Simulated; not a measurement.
Species: Tm2+. Configuration: [Xe] 4f13.

All-electron calculation, scalar-relativistic Kohn-Sham, SCAN, spin-unpolarised, spherical densities, finite nucleus; meta-GGA in the generalised Kohn-Sham scheme; Fermi nuclear charge, rms radius 5.2256 fm. Program: a radial shooting solver on a logarithmic mesh with Libxc functionals.

Energy parts (hartree):
| part | energy |
|---|---|
| total | -13567.3551 |
| kinetic | 14744.5733 |
| electron-nucleus | -33309.0520 |
| Hartree | 5283.1432 |
| exchange-correlation | -286.0195 |

Orbitals (lengths in bohr, moments of r in powers of bohr; <r^-3> diverges for s and p1/2; r(max) is where P^2 peaks):
| orbital | occ. | eigenvalue (hartree) | <r^4> | <r^2> | <r^-3> | r(max) |
|---|---|---|---|---|---|---|
| 1s | 2 | -2181.878 | 8.088e-07 | 0.0005486 | - | 0.01261 |
| 2s | 2 | -369.4441 | 0.0001248 | 0.008508 | - | 0.07182 |
| 2p | 6 | -326.1148 | 0.00009550 | 0.006945 | 15140 | 0.05855 |
| 3s | 2 | -83.82498 | 0.004672 | 0.05565 | - | 0.2029 |
| 3p | 6 | -70.61404 | 0.004962 | 0.05618 | 3287 | 0.2000 |
| 3d | 10 | -54.29960 | 0.003899 | 0.04691 | 432.7 | 0.1635 |
| 4s | 2 | -17.10741 | 0.1137 | 0.2796 | - | 0.4647 |
| 4p | 6 | -12.74682 | 0.1509 | 0.3174 | 738.9 | 0.4858 |
| 4d | 10 | -6.94174 | 0.2363 | 0.3799 | 82.15 | 0.5014 |
| 5s | 2 | -2.53074 | 4.339 | 1.699 | - | 1.086 |
| 5p | 6 | -1.53729 | 9.272 | 2.429 | 90.12 | 1.254 |
| 4f | 13 | -0.64455 | 2.476 | 0.8653 | 11.43 | 0.4966 |

The highest occupied level is 4f at -17.539 eV. The density falls to 0.001 e/bohr^3 at r = 3.30 bohr. For comparison, the ionisation energy in NIST's Atomic Spectra Database is 23.66 eV (semi-empirical). In exact Kohn-Sham theory the highest level is minus the ionisation energy, but local and semilocal functionals leave it too shallow, through self-interaction and a potential that decays too fast; potentials with the right tail come closer. Summed over all electrons, <r^2> = 36.46 bohr^2, which gives a Langevin (diamagnetic) susceptibility term of -28.9 x 10^-6 cm^3/mol.

Run on one thread of a shared host, so times are rough (Arm Neoverse V2): 0.14 s of CPU time, 0.14 s wall, 13 iterations on 2299 mesh points.

Beside tabulated values, note that spin-unpolarised runs miss the spin-polarisation part of the exchange energy of open shells.

Empty levels of this run are not shown, since the potential may be unsettled where no density lies.
